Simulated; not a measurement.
Pu XLVIII, configuration [Kr] 4d10 4f1.

Method: non-relativistic Kohn-Sham, LB94 model potential, spin-polarised, spherical densities, point nucleus; open shells are filled with parallel spins first (spin-orbit coupling, left out, can overturn this in heavy ions); relativity is left out, which matters for an element this heavy; computed with a radial shooting solver on a logarithmic mesh with Libxc functionals.

Energy parts (eV):
part                   energy
kinetic             696410.60
electron-nucleus  -1542347.11
Hartree             159876.82
(The LB94 potential has no energy functional, so no total or exchange-correlation energy is given.)

Orbitals (lengths in bohr, moments of r in powers of bohr):
orbital  occ.  eigenvalue (eV)       <r^4>
1s up       1        -107451.5   2.995e-07
1s down     1        -107451.5   2.995e-07
2s up       1        -20526.93  0.00004665
2s down     1        -20527.04  0.00004665
2p up       3        -19950.79  0.00002885
2p down     3        -19950.86  0.00002885
3s up       1        -6795.731    0.001417
3s down     1        -6795.130    0.001416
3p up       3        -6517.717    0.001222
3p down     3        -6517.259    0.001220
3d up       5        -5999.053   0.0007708
3d down     5        -5998.888   0.0007700
4s up       1        -3070.113     0.02090
4s down     1        -3067.806     0.02093
4p up       3        -2940.772     0.02049
4p down     3        -2938.417     0.02052
4d up       5        -2705.977     0.01877
4d down     5        -2703.528     0.01880
4f up       1        -2408.541     0.01342
4f down     0        -2406.233     0.01343
5s up       0        -1760.409      0.1700
5s down     0        -1759.524      0.1703
5p up       0        -1697.646      0.1749
5p down     0        -1696.773      0.1752

The highest occupied level is 4f up at -2408.5 eV. For comparison, the ionisation energy in NIST's Atomic Spectra Database is 2390 eV (theoretical). In exact Kohn-Sham theory the highest level is minus the ionisation energy; the functional's error, spin-orbit coupling or QED terms that a run lacks, the filling of open shells and the uncertainty of a tabulated value can all part the two. Spin moment in Bohr magnetons: 1. The electron density at the nucleus is 6e+05 e/bohr^3. The spin density at the nucleus is -0.087 e/bohr^3 (1s 0.010, 2s 0.203, 3s -3.357, 4s 3.057).

Cost: the run behind this needed 0.34 s (wall time) on one thread (processor not recorded).
